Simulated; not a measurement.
Two isomers of CH4F2O2Si: A = `O[SiH2]C(O)(F)F`, B = `OC(F)O[SiH2]F`.

Computed with an electronic-structure code on PBE0-D4/def2-TZVP structures; ΔE is electronic, products minus reactants. CBS: MP2 limit from def2 TZ/QZ plus the TZ coupled-cluster correction, frozen cores. DFT in def2-TZVPP. B3LYP here is the variant with VWN-RPA as its local correlation; programs differ in this. One conformer a species, not always the lowest.

Problem. Which isomer does CCSD(T)/CBS put lower? Give the gap. (Estimate.)

Solution. The calculation gave: B, by 175.2 kJ/mol.

Problem. Give E(B) − E(A) in kJ/mol with PBE-D4, B2PLYP, B3LYP-D4, r2SCAN-D4, HF/def2-TZVPP, ωB97M-V, B3LYP. (An estimate is asked.)

Solution. The calculation gave: PBE-D4 -153.9, B2PLYP -175.5, B3LYP-D4 -169.3, r2SCAN-D4 -167.3, HF/def2-TZVPP -192.6, ωB97M-V -167.9, B3LYP -170.6. None reverses the order clearly.

Largest T1 diagnostic: 0.012.

In def2-TZVPP, CCSD(T) changes the Hartree–Fock value by +16.7 kJ/mol (the triples alone add +2.9 kJ/mol) and MP2 changes it by +11.4 kJ/mol. From PBE to PBE0 (25 % exact exchange), in def2-TZVPP and without D4, E(B) − E(A) moves by −9.5 kJ/mol.

Wall-clock times of runs on species here (10 atoms): PBE-D4/def2-TZVPP single point (2 runs), 1.9 to 2.3 s each; CCSD(T)/def2-TZVPP single point (2 runs), 2.6 to 4 min each. They ran on 4 threads of Arm Neoverse V2 or Intel Xeon Platinum 8488C. The hosts were shared with other jobs. The program was a development build.
